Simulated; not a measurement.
A geometry optimisation was started from the structure below. Ammonium (intended: SMILES [NH4+]), every atom displaced at random, sigma 0.30 A.

```xyz
5

N      0.4017     0.2353     0.0664
H     -1.0664    -0.3315    -0.7152
H      0.0561     0.8963    -0.1624
H     -0.3719    -0.4198     1.1117
H      0.9805    -0.3803    -0.3006
```
Charge +1, spin multiplicity 1.

Level of theory: PBE-D3(BJ)/def2-TZVP, restricted.

After 6 energy evaluations the energy has fallen by 183.9 kcal/mol and the intended bonds are there. Against the start: Newly counted as bonds: N1–H2 (1.76 → 1.03 Å), N1–H4 (1.46 → 1.03 Å). The end point (Td): minimum.

Final geometry:
```xyz
5

N      0.0000     0.0000     0.0000
H     -0.7476    -0.3328    -0.6290
H      0.0633     1.0286    -0.0549
H     -0.2161    -0.2801     0.9695
H      0.9004    -0.4157    -0.2857
```

Bonds are judged by distance (1.2 times the sum of covalent radii, 1.32 for bridging hydrogen, 1.5 where pieces are held stiffly; atoms across a flat four-ring of two O, N, S or halogen bridges, and doubly bridged s-block atoms, are not joined).
